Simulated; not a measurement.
Problem. The californium ion Cf6+ is in [Rn] 5f(5/2: 6, 7/2: 0). All-electron calculation, Dirac Kohn-Sham, BLYP, spin-unpolarised, spherical densities, finite nucleus; Fermi nuclear charge, rms radius of each element as measured or else 0.836 A^(1/3) + 0.57 fm. Program: a radial shooting solver on a logarithmic mesh with Libxc functionals. Sub-shells are occupied by j as written (lower j first in brackets). One electron is removed from 5f5/2, 6p3/2, 6s1/2, 6p1/2 in turn, with full relaxation. Which removal costs least, and what does each cost?

Solution. 5f5/2 94.428 eV; 6p3/2 98.677 eV; 6p1/2 116.37 eV; 6s1/2 140.75 eV. The 5f5/2 electron leaves first.

Run times: 5 timed runs behind this needed 0.16 to 0.17 s of wall time each (median 0.16 s), on one thread (processor not recorded).
